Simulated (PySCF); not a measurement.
B(All)(F)(OH) (C3H6BFO), SMILES C=CCB(F)O. Heavy atoms are numbered as in [B:1]([CH2:2][CH:3]=[CH2:4])([F:10])[OH:11]. Hydrogens are named by the atom that carries them.

Geometry: B3LYP-D3(BJ)/def2-SVP. The structure was generated by enumeration, and PubChem lists no compound with its InChIKey, so it may never have been made. Other conformers were not sampled.

Calculation: M06-2X/def2-TZVP (PySCF).

ESP charges are fitted to the potential on shells at 1.4 to 2.0 van der Waals radii. Atomic charges (e), one atom of each kind:

```json
[
 {"atom": "B1", "Mulliken": "0.42", "Löwdin": "-0.88", "meta-Löwdin": "0.59", "IAO": "0.68", "ESP fit": "0.69"},
 {"atom": "C2 (CH2)", "Mulliken": "-0.38", "Löwdin": "-0.21", "meta-Löwdin": "-0.36", "IAO": "-0.47", "ESP fit": "-0.51"},
 {"atom": "C3 (CH)", "Mulliken": "-0.14", "Löwdin": "-0.20", "meta-Löwdin": "-0.09", "IAO": "-0.12", "ESP fit": "0.07"},
 {"atom": "C4 (CH2)", "Mulliken": "-0.34", "Löwdin": "-0.23", "meta-Löwdin": "-0.28", "IAO": "-0.34", "ESP fit": "-0.57"},
 {"atom": "H on C2", "Mulliken": "0.16", "Löwdin": "0.17", "meta-Löwdin": "0.13", "IAO": "0.16", "ESP fit": "0.16"},
 {"atom": "H on C3", "Mulliken": "0.15", "Löwdin": "0.15", "meta-Löwdin": "0.11", "IAO": "0.15", "ESP fit": "0.11"},
 {"atom": "H on C4", "Mulliken": "0.15", "Löwdin": "0.13", "meta-Löwdin": "0.11", "IAO": "0.14", "ESP fit": "0.23"},
 {"atom": "F10", "Mulliken": "-0.28", "Löwdin": "0.31", "meta-Löwdin": "-0.32", "IAO": "-0.35", "ESP fit": "-0.30"},
 {"atom": "O11 (OH)", "Mulliken": "-0.40", "Löwdin": "0.21", "meta-Löwdin": "-0.52", "IAO": "-0.56", "ESP fit": "-0.60"},
 {"atom": "H on O11", "Mulliken": "0.35", "Löwdin": "0.22", "meta-Löwdin": "0.36", "IAO": "0.38", "ESP fit": "0.37"}
]
```

**Question.** Give the Mayer and Wiberg (Löwdin basis) orders of the bonds. (The exact figures need the calculation; the answer reports its results.)

**Answer.** 
```tsv
bond	Mayer	Wiberg
B1–C2	1.00	1.17
C2–C3	0.94	1.22
C3–C4	1.86	2.16
B1–F10	1.12	2.04
B1–O11	1.39	2.05
```
